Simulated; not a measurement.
Calculated with an electronic-structure code (gas phase, PBE0-D4/def2-TZVP geometries, no zero-point term in ΔE). CCSD(T)/CBS is the MP2 limit (def2-TZVPP, def2-QZVPP) plus CCSD(T) − MP2 in def2-TZVPP, frozen cores. This one scheme is used for every species. Functionals use def2-TZVPP. Scalar relativity is left out up to krypton.

`C[O][ZnH]` + `CNC` → `C[N](C)[ZnH]` + CH₃OH  (ligand exchange at a Zn–O bond)

(1) Is it downhill or uphill in electronic energy at CCSD(T)/CBS, and by how much? (Estimate.)

(2) What do these levels give: CAM-B3LYP-D4, BLYP, BHLYP, CCSD/def2-SVP, SCS-MP2/def2-TZVPP, SCS-MP2/def2-QZVPP? (Estimate.)

Largest T1 diagnostic among the species: 0.017.

## Answers

(1) Computed: Uphill: ΔE = +7.1 kcal/mol.

(2) Computed: CAM-B3LYP-D4 7.8, BLYP 8.5, BHLYP 9.0, CCSD/def2-SVP 8.8, SCS-MP2/def2-TZVPP 7.1, SCS-MP2/def2-QZVPP 7.4 kcal/mol.

In def2-TZVPP, CCSD(T) changes the Hartree–Fock value by −3.9 kcal/mol (the triples alone add −0.6 kcal/mol) and MP2 by −4.6 kcal/mol. The D4 term adds −1.0 kcal/mol with B3LYP and −0.5 kcal/mol with PBE0; it sums over pairs of atoms, weighted by their polarisabilities, and B3LYP, whose exchange is more repulsive, gets the larger term.

B3LYP here is the variant with VWN-RPA as its local correlation; programs differ in this.

Wall-clock times of runs on species here (6 to 10 atoms): CCSD(T)/def2-SVP single point (2 runs), 0.55 to 1.4 s each; CCSD(T)/def2-QZVPP single point, 87 s. They ran on 2 threads (processor not recorded). The program was a development build.
